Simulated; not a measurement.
Saddle point of CH4F2OSi, singlet (CH₄F₂OSi ([CH3][Si]([OH])([F])[F]) → CH₂F₂Si ([CH2][Si]([F])[F]) + H₂O (still joined by a long Si–O bond); bonds formed: O2–H4; bonds broken: C3–H4; bonds weakened to dative contacts: Si1–O2), PBE0-D4/def2-TZVP structure:

Si1  (-0.645, 0.042, 0.382)
O2  (1.129, 0.371, 0.889)
C3  (-0.216, -0.662, -1.131)
H4  (1.307, 0.016, -0.071)
F5  (-1.178, 1.529, 0.544)
F6  (-1.115, -0.757, 1.661)
H7  (1.429, 1.280, 1.027)
H8  (-0.308, -1.734, -1.267)
H9  (-0.401, -0.085, -2.033)
(Å)

Energies are electronic, without zero-point energy. Barriers and step energies count from the start structure reached by relaxing down the imaginary mode; all methods use the PBE0-D4 structures, on which another method's saddle can fall below an end. Program: an electronic-structure code. Basis: def2-TZVPP, with def2-QZVPP for the basis limit. Cores are frozen in the correlated methods. B3LYP uses VWN-RPA correlation. Extrapolation: Hartree–Fock as exp(−7.88 √X), correlation as X^−2.97.

| method | barrier (eV) | step energy (eV) |
| --- | --- | --- |
| SPW92 | 3.139 | 3.223 |
| PBE-D4 | 3.279 | 3.293 |
| BLYP-D4 | 3.381 | 3.346 |
| r2SCAN-D4 | 3.501 | 3.488 |
| B97M-V | ? | 3.497 |
| PBE0-D4 | ? | 3.461 |
| B3LYP-D4 | 3.546 | 3.483 |
| r2SCAN0-D4 | 3.619 | 3.573 |
| BHLYP-D4 | 3.779 | 3.663 |
| CAM-B3LYP-D4 | 3.623 | 3.556 |
| wB97X-V | 3.638 | 3.570 |
| wB97M-V | 3.529 | 3.462 |
| B2PLYP | 3.599 | 3.534 |
| PBE-QIDH | ? | 3.584 |
| RPA on PBE | 3.584 | 3.524 |
| HF | 4.122 | 3.888 |
| MP2 | 3.599 | 3.550 |
| CCSD | 3.714 | 3.612 |
| CCSD(T) | 3.620 | 3.547 |

(1) Fill in the withheld barriers. (To be estimated.)

No T1 diagnostic of these runs exceeds 0.012.

Answers

(1) The calculation gives: PBE-QIDH 3.637; PBE0-D4 3.490; B97M-V 3.567 eV. Each is the energy of the saddle less that of the start structure, by the same method.

For comparison, the barrier by CCSD(T) at an estimated basis limit (MP2 extrapolated from triple and quadruple zeta, plus CCSD(T) − MP2 in triple zeta) is 3.621 eV.

Labels in which every atom is bracketed show which atoms are joined, not bond orders.

For scale, one of the runs: CCSD(T)/def2-TZVPP, 222 basis functions, launched by `dft run in.yaml --threads 4 --pin off --events-out ev --progress --plain --max-ram 9574MiB`. Hardware: 4 CPU threads of an Arm Neoverse V2, shared host. Wall time 97 s; peak host memory 3.7 GiB.
